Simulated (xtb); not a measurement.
C$_{6}$H$_{13}$O$_{3}$, charge +1, singlet, geometry from GFN2-xTB of the parent state (a state made from the parent by changing its charge); GFN2-xTB in xtb 6.7.1.

xtb was given this input:
```
$ xtb mol.xyz --gfn 2 --chrg 1 --uhf 0 --json

# file mol.xyz
22

C      3.95458458     0.54005173    -0.81426712
O      3.29792334    -0.57265350    -0.38070668
C      1.89713087    -0.51733289    -0.42104482
C      1.34177247     0.39623132     0.69245898
O     -0.03291691     0.64742175     0.57505320
C     -0.86611075    -0.41172288     0.99382332
C     -2.31785136     0.00564987     0.78912803
O     -2.69696075    -0.29665777    -0.53153265
C     -3.98335874     0.16411432    -0.85195788
H      5.02065834     0.43022957    -0.80922714
H      3.46792314     1.18958572    -1.52169950
H      1.54282694    -0.13816912    -1.38924016
H      1.55389367    -1.54621178    -0.28827200
H      1.58253291    -0.03664954     1.67449105
H      1.83172198     1.37115222     0.60795202
H     -0.68199352    -0.63029977     2.05681713
H     -0.68348550    -1.31910175     0.40591165
H     -2.40591963     1.08491275     0.97854974
H     -2.96680410    -0.53149007     1.49921393
H     -4.04986877     1.25548999    -0.76307065
H     -4.17069644    -0.12835266    -1.88287971
H     -4.74215675    -0.28792824    -0.19990064
```

What the program printed (banner, timings and long lists left out):

```
   ID    Z sym.   atoms
    1    6 C      1, 3, 4, 6, 7, 9
    2    8 O      2, 5, 8
    3    1 H      10-22

           -------------------------------------------------
          |                Calculation Setup                |
           -------------------------------------------------

           -------------------------------------------------
          |                 G F N 2 - x T B                 |
           -------------------------------------------------

          ...................................................
          :                      SETUP                      :
          :.................................................:
          :  # basis functions                  49          :
          :  # atomic orbitals                  49          :
          :  # shells                           31          :
          :  # electrons                        54          :
          :  max. iterations                   250          :
          :  Hamiltonian                  GFN2-xTB          :
          :  restarted?                      false          :
          :  GBSA solvation                  false          :
          :  PC potential                    false          :
          :  electronic temp.          300.0000000     K    :
          :  accuracy                    1.0000000          :
          :  -> integral cutoff          0.2500000E+02      :
          :  -> integral neglect         0.1000000E-07      :
          :  -> SCF convergence          0.1000000E-05 Eh   :
          :  -> wf. convergence          0.1000000E-03 e    :
          :  Broyden damping             0.4000000          :
          :  net charge                          1          :
          :  unpaired electrons                  0          :
          ...................................................

 iter      E             dE          RMSdq      gap      omega  full diag
   1    -31.3189537 -0.313190E+02  0.507E+00    3.09       0.0  T
   2    -30.4584105  0.860543E+00  0.505E+00    0.60       1.0  T
   3    -31.2915805 -0.833170E+00  0.349E+00    3.61       1.0  T
   4    -31.3483334 -0.567529E-01  0.208E+00    2.73       1.0  T
   5    -31.3675568 -0.192235E-01  0.168E+00    2.15       1.0  T
   6    -31.3933966 -0.258398E-01  0.121E+00    1.53       1.0  T
   7    -31.3999017 -0.650514E-02  0.107E+00    1.34       1.0  T
   8    -31.4162983 -0.163966E-01  0.583E-01    0.25       1.0  T
   9    -30.5229252  0.893373E+00  0.479E+00    0.47       1.0  T
  10    -31.4288954 -0.905970E+00  0.772E-02    0.11       1.0  T
  11    -30.5558683  0.873027E+00  0.467E+00    0.24       1.0  T
  12    -31.2866484 -0.730780E+00  0.185E+00    0.03       1.0  T
  13    -31.1517137  0.134935E+00  0.260E+00    0.03       1.0  T
  14    -31.4151527 -0.263439E+00  0.595E-01    0.23       1.0  T
  15    -31.4290693 -0.139167E-01  0.157E-02    0.11       1.4  T
  16    -31.4280693  0.100003E-02  0.157E-01    0.13       1.0  T
  17    -31.4259046  0.216472E-02  0.276E-01    0.15       1.0  T
  18    -31.4289950 -0.309043E-02  0.432E-02    0.12       1.0  T
  19    -31.4289496  0.454279E-04  0.544E-02    0.12       1.0  T
  20    -31.4289860 -0.364216E-04  0.458E-02    0.12       1.0  T
  21    -31.4290683 -0.823025E-04  0.111E-02    0.11       1.9  T
  22    -31.4290583  0.100097E-04  0.191E-02    0.12       1.1  T
  23    -31.4290697 -0.113648E-04  0.957E-03    0.11       2.2  T
  24    -31.4290729 -0.327416E-05  0.365E-03    0.11       5.8  T
  25    -31.4290735 -0.557337E-06  0.755E-05    0.11     282.5  T
  26    -31.4290735 -0.140084E-10  0.720E-05    0.11     296.0  T

   *** convergence criteria satisfied after 26 iterations ***

         :::::::::::::::::::::::::::::::::::::::::::::::::::::
         ::                     SUMMARY                     ::
         :::::::::::::::::::::::::::::::::::::::::::::::::::::
         :: total energy             -31.141136772662 Eh    ::
[...]
     3   6 C        3.704     0.038    20.073     6.405
     4   6 C        3.696     0.066    19.630     6.338
     5   8 O        1.701    -0.251    18.163     5.754
     6   6 C        3.697     0.062    19.705     6.350
     7   6 C        3.706     0.065    19.624     6.333
     8   8 O        1.702    -0.240    17.984     5.726
     9   6 C        3.656     0.019    20.554     6.508
    10   1 H        0.926     0.168     1.274     1.765
    11   1 H        0.926     0.144     1.435     1.873
    12   1 H        0.923     0.103     1.757     2.073
    13   1 H        0.924     0.117     1.638     2.001
    14   1 H        0.923     0.074     2.044     2.236
    15   1 H        0.924     0.093     1.846     2.125
    16   1 H        0.923     0.063     2.166     2.301
    17   1 H        0.924     0.071     2.078     2.254
    18   1 H        0.923     0.082     1.959     2.189
    19   1 H        0.923     0.074     2.046     2.237
    20   1 H        0.924     0.074     2.040     2.234
    21   1 H        0.925     0.093     1.847     2.125
    22   1 H        0.924     0.075     2.035     2.231

 Mol. C6AA /au·bohr⁶  :       3292.814883
 Mol. C8AA /au·bohr⁸  :      69788.384023
 Mol. α(0) /au        :         84.736276

Wiberg/Mayer (AO) data.
largest (>0.10) Wiberg bond orders for each atom

 ---------------------------------------------------------------------------
     #   Z sym  total        # sym  WBO       # sym  WBO       # sym  WBO
 ---------------------------------------------------------------------------
     1   6 C    3.585 --     2 O    1.438    11 H    0.955    10 H    0.951
     2   8 O    2.488 --     1 C    1.438     3 C    0.979
     3   6 C    3.890 --     2 O    0.979    12 H    0.953    13 H    0.952
                             4 C    0.914
     4   6 C    3.934 --     5 O    1.029    14 H    0.961    15 H    0.952
                             3 C    0.914
     5   8 O    2.188 --     4 C    1.029     6 C    0.973
     6   6 C    3.940 --     7 C    0.999     5 O    0.973    16 H    0.959
                            17 H    0.953
     7   6 C    3.930 --     6 C    0.999     8 O    0.997    18 H    0.945
                            19 H    0.943
     8   8 O    2.047 --     9 C    0.997     7 C    0.997
     9   6 C    3.894 --     8 O    0.997    21 H    0.974    20 H    0.949
                            22 H    0.948
    10   1 H    0.970 --     1 C    0.951
    11   1 H    0.977 --     1 C    0.955
    12   1 H    0.986 --     3 C    0.953
    13   1 H    0.985 --     3 C    0.952
    14   1 H    0.994 --     4 C    0.961
    15   1 H    0.990 --     4 C    0.952
    16   1 H    0.988 --     6 C    0.959
    17   1 H    0.993 --     6 C    0.953
    18   1 H    0.971 --     7 C    0.945
    19   1 H    0.965 --     7 C    0.943
    20   1 H    0.960 --     9 C    0.949
    21   1 H    0.991 --     9 C    0.974
    22   1 H    0.959 --     9 C    0.948
 ---------------------------------------------------------------------------

Topologies differ in total number of bonds
Writing topology from bond orders to xtbtopo.mol

molecular dipole:
                 x           y           z       tot (Debye)
 q only:        1.979       0.242      -0.337
   full:        1.976       0.206      -0.256       5.091
molecular quadrupole (traceless):
                xx          xy          yy          xz          yz          zz
 q only:       39.243       4.169     -21.900      -8.579      -2.636     -17.343
  q+dip:       36.868       3.962     -20.957     -10.309      -3.558     -15.911
   full:       38.055       4.004     -21.849     -10.241      -2.886     -16.206

           -------------------------------------------------
          | TOTAL ENERGY              -31.141136772662 Eh   |
          | GRADIENT NORM               0.120263881589 Eh/α |
          | HOMO-LUMO GAP               0.113166800299 eV   |
           -------------------------------------------------

normal termination of xtb
```
